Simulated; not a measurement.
Reactions of CH5FSeSi, SMILES `FC[Se][SiH3]`.

Gas-phase electronic energies from the program, PBE0-D4/def2-TZVP geometries. CCSD(T)/CBS is the MP2 limit (def2-TZVPP, def2-QZVPP) plus CCSD(T) − MP2 in def2-TZVPP, frozen cores. This one scheme is used for every species. Double bonds are as drawn, so ΔE can hold a change between cis and trans. DFT in def2-TZVPP. def2 core potentials past Kr. For Ga, In, Se outer-core shells are correlated without core-valence functions, which leaves a few kJ/mol of doubt a bond. Scalar relativity is left out up to krypton. Each species was taken in one conformer, which may not be the lowest. Close contacts that the SMILES don't draw, and that count in the energies: F···Al 2.07 Å in `C[CH]([AlH2])[SiH2]F`; Al···F 2.01 Å in `FC[Se][AlH2]`.

| reaction | CCSD(T)/CBS(def2) (eV) |
| --- | --- |
| `FC[Se][SiH3]` + BH₃ → `B[Se]CF` + SiH₄ | ? |
| `FC[Se][SiH3]` + H₂ → `C[Se][SiH3]` + H–F | -1.19 |
| `FC[Se][SiH3]` + `C[CH2][Zn][CH3]` → `CC[Se][SiH3]` + `[CH3][Zn][CH2]F` | 0.02 |
| `FC[Se][SiH3]` + `B/C=C/O` → `B/C=C/[Se][SiH3]` + `OCF` | -0.02 |
| `FC[Se][SiH3]` + CH₄ → `C[Se][SiH3]` + fluoromethane | ? |
| `FC[Se][SiH3]` + `N#[C][GaH][Cl]` → `[SiH3][Se][GaH][Cl]` + `N#CCF` | -0.93 |
| `FC[Se][SiH3]` + `BC1[SiH2]S1` → `B[Se]CF` + `[SiH3]C1[SiH2]S1` | -0.08 |
| `FC[Se][SiH3]` + `C[BH][InH2]` → `CB[Se]CF` + `[SiH3][InH2]` | -0.81 |
| `FC[Se][SiH3]` + `BC` → `CBCF` + `[SiH3][SeH]` | -0.51 |
| `FC[Se][SiH3]` + `C[CH]([AlH2])[SiH2]F` → `FC[Se][AlH2]` + `CC([SiH3])[SiH2]F` | ? |

Question: Fill in the missing values. (An estimate is asked.)

Answer: Computed: `FC[Se][SiH3]` + BH₃ → `B[Se]CF` + SiH₄: -0.45 eV; `FC[Se][SiH3]` + CH₄ → `C[Se][SiH3]` + fluoromethane: +0.11 eV; `FC[Se][SiH3]` + `C[CH]([AlH2])[SiH2]F` → `FC[Se][AlH2]` + `CC([SiH3])[SiH2]F`: -0.56 eV.

Largest T1 diagnostic: 0.014, for `[SiH3][InH2]`.

Wall-clock times of runs on species here (2 to 14 atoms): PBE0-D4/def2-TZVPP single point (29 runs), 0.05 to 11 s each on 2 to 4 threads; PBE0-D4/def2-TZVP vibrational analysis (22 runs), 0.15 s to 4 min each on 2 to 4 threads, plus one NVIDIA H100 GPU for 2 of the runs. They ran on various AMD EPYC, Arm Neoverse and Intel Xeon processors (where recorded). Some hosts and some GPUs were shared, and the program was a development build.
